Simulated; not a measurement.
Results of a calculation; reference values are marked as such.
Q: Coulomb parameter of the 5d shell of the hafnium ion Hf+ in the model configuration [Xe] 4f14 5d2 6s1, as a second difference U = [E(n + 1) + E(n - 1) - 2 E(n)] / (1)^2 with all orbitals relaxed. "Bare": the charge of the atom changes with n. "Screened": the 6s shell takes up the change at fixed total charge, which measures U(5d,5d) + U(6s,6s) - 2 U(5d,6s). Code: a radial shooting solver on a logarithmic mesh with Libxc functionals. Model: scalar-relativistic Kohn-Sham, PBE, spin-unpolarised, spherical densities, finite nucleus; Fermi nuclear charge, rms radius 5.347 fm. Estimate both.

A: U(bare) = 8.340 eV, U(screened by 6s) = 0.536 eV, against the Slater integral F0(5d,5d) = 10.909 eV with frozen orbitals.

Time and hardware: 5 timed runs behind this took 0.16 to 0.17 s of wall time each (median 0.16 s), on one thread (processor not recorded).
